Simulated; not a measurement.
`CO[SiH2]OC` + `CO[SiH2]S[SiH3]` → `CO[SiH2]S[SiH2]OC` + `CO[SiH3]`  (redistribution)

Computed with an electronic-structure code on PBE0-D4/def2-TZVP structures; ΔE is electronic, products minus reactants. CCSD(T)/CBS adds triple-zeta CCSD(T) − MP2 to the extrapolated MP2 energy (def2 sets, frozen cores). DFT in def2-TZVPP. B3LYP here is the variant with VWN-RPA as its local correlation; programs differ in this. HSE06 is defined as in plane-wave codes. Each species was taken in one conformer, which may not be the lowest.

```json
{"level": "PBE-D4", "ΔE (kcal/mol)": "5.1", "difference from CCSD(T)/CBS": "0.0"}
{"level": "r2SCAN-D4", "ΔE (kcal/mol)": "5.0", "difference from CCSD(T)/CBS": "-0.1"}
{"level": "PBE0-D4", "ΔE (kcal/mol)": "5.1", "difference from CCSD(T)/CBS": "0.0"}
{"level": "B3LYP-D4", "ΔE (kcal/mol)": "4.4", "difference from CCSD(T)/CBS": "-0.7"}
{"level": "BHLYP-D4", "ΔE (kcal/mol)": "4.4", "difference from CCSD(T)/CBS": "-0.7"}
{"level": "CAM-B3LYP-D4", "ΔE (kcal/mol)": "4.6", "difference from CCSD(T)/CBS": "-0.5"}
{"level": "ωB97M-V", "ΔE (kcal/mol)": "5.0", "difference from CCSD(T)/CBS": "-0.1"}
{"level": "PBE", "ΔE (kcal/mol)": "5.9", "difference from CCSD(T)/CBS": "0.8"}
{"level": "BLYP", "ΔE (kcal/mol)": "5.8", "difference from CCSD(T)/CBS": "0.7"}
{"level": "r2SCANh", "ΔE (kcal/mol)": "5.4", "difference from CCSD(T)/CBS": "0.3"}
{"level": "r2SCAN0", "ΔE (kcal/mol)": "5.5", "difference from CCSD(T)/CBS": "0.4"}
{"level": "HSE06", "ΔE (kcal/mol)": "5.9", "difference from CCSD(T)/CBS": "0.8"}
{"level": "RPA@PBE/def2-TZVPP", "ΔE (kcal/mol)": "4.8", "difference from CCSD(T)/CBS": "-0.3"}
{"level": "CCSD(T)/def2-SVP", "ΔE (kcal/mol)": "4.3", "difference from CCSD(T)/CBS": "-0.8"}
{"level": "MP2/def2-TZVPP", "ΔE (kcal/mol)": "4.8", "difference from CCSD(T)/CBS": "-0.3"}
{"level": "SCS-MP2/def2-QZVPP", "ΔE (kcal/mol)": "5.0", "difference from CCSD(T)/CBS": "-0.1"}
{"level": "CCSD(T)/CBS", "ΔE (kcal/mol)": "5.1", "difference from CCSD(T)/CBS": "0"}
```

Largest T1 diagnostic among the species: 0.012.

Leaving LDA and LC-ωPBE aside and taking each functional with its dispersion term where it has one, the values, not all of them listed here, spread over 1.2 kcal/mol, from BLYP-D4 to PBE-QIDH. The D4 term adds −1.3 kcal/mol with B3LYP and −0.8 kcal/mol with PBE0; it sums over pairs of atoms, weighted by their polarisabilities, and B3LYP, whose exchange is more repulsive, gets the larger term.

CCSD(T)/CBS has its own doubt, a few kJ/mol and more with outer-core shells, so smaller differences from it don't rank the levels.

Wall-clock times of runs on species here (9 to 17 atoms): BLYP-D4/def2-TZVPP single point (4 runs), 1.9 to 4.3 s each on 2 to 4 threads, plus one NVIDIA H100 GPU for one of the runs; BHLYP-D4/def2-TZVPP single point (4 runs), 2.5 to 6 s each on 2 to 4 threads, plus one NVIDIA H100 GPU for one of the runs; B97M-V/def2-TZVPP single point (4 runs), 5.5 to 14 s each on 2 to 4 threads, plus one NVIDIA H100 GPU for one of the runs; PBE0-D4/def2-TZVP vibrational analysis (3 runs), 80 s to 3.7 min each on 2 to 4 threads. The processor was Intel Xeon Platinum 8259CL (where recorded). Some hosts and some GPUs were shared, so the times are rough. The program was a development build.
